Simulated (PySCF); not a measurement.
Here is a job for PySCF.
```python
from pyscf import gto, scf, dft, solvent

mol = gto.Mole()
mol.atom = '''
    As   -0.000000   -0.000000   -1.077880
    As    0.000000    0.000000    1.077880
'''
mol.basis = '6-31g'
mol.charge = -1
mol.spin = 1
mol.verbose = 4
mol.build()

mf = dft.UKS(mol)
mf.xc = 'm062x'
mf = mf.PCM()
mf.with_solvent.method = 'IEF-PCM'
mf.with_solvent.eps = 4.7113
mf.with_solvent.vdw_scale = 1.4
mf.kernel()
mf.analyze()
```

Question: What total energy does M062X/6-31G, IEF-PCM(chloroform) (PySCF) give?

Answer: -4471.1419 Eh

Question: Give the nuclear repulsion energy at the level M062X/6-31G, IEF-PCM(chloroform).

Answer: 267.3182 Eh

Question: Give the number of basis functions at the level M062X/6-31G, IEF-PCM(chloroform).

Answer: 54

Question: What is the computed <S^2> (M062X/6-31G, IEF-PCM(chloroform))?

Answer: 0.756

These values belong to the state on which the SCF converged, which isn't shown to be the lowest.
